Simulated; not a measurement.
`FB(Cl)O[SiH3]` + `[CH3][Zr]([F])([F])[F]` → `CB(Cl)O[SiH3]` + `[F][Zr]([F])([F])[F]`  (redistribution)

Computed with an electronic-structure code on PBE0-D4/def2-TZVP structures; ΔE is electronic, products minus reactants. CCSD(T)/CBS is the MP2 limit (def2-TZVPP, def2-QZVPP) plus CCSD(T) − MP2 in def2-TZVPP, frozen cores. This one scheme is used for every species. Functionals use def2-TZVPP. HSE06 is defined as in plane-wave codes. def2 core potentials past Kr. For Zr outer-core shells are correlated without core-valence functions, which leaves a few kJ/mol of doubt a bond. Each species was taken in one conformer, which may not be the lowest.

```
   level  ΔE (kcal/mol)
HSE06-D4          -23.0
 r2SCANh          -23.1
```

Q: What does CCSD(T)/CBS give? (Estimate.)

A: Computed: -22.8 kcal/mol. The listed levels differ from it by -0.2, -0.3 kcal/mol.

Largest T1 diagnostic among the species: 0.018.

The D4 term adds −1.0 kcal/mol with B3LYP and −0.5 kcal/mol with PBE0; it sums over pairs of atoms, weighted by their polarisabilities, and B3LYP, whose exchange is more repulsive, gets the larger term. From BLYP to BHLYP (50 % exact exchange), in def2-TZVPP and without D4, ΔE moves by +1.2 kcal/mol.

B3LYP here is the variant with VWN-RPA as its local correlation; programs differ in this.

CCSD(T)/CBS has its own doubt, a few kJ/mol and more with outer-core shells, so smaller differences from it don't rank the levels.

Wall times of runs on species here (5 to 11 atoms): PBE0-D4/def2-TZVPP single point (4 runs), 1.4 to 5.5 s each on 2 to 4 threads; CCSD(T)/def2-TZVPP single point (4 runs), 5 s to 3.6 min each on 2 to 4 threads, plus one NVIDIA H100 GPU for one of the runs. They ran on Arm Neoverse V1 or Arm Neoverse V2 (where recorded). Some hosts and some GPUs were shared, so the times are rough. The program was a development build.
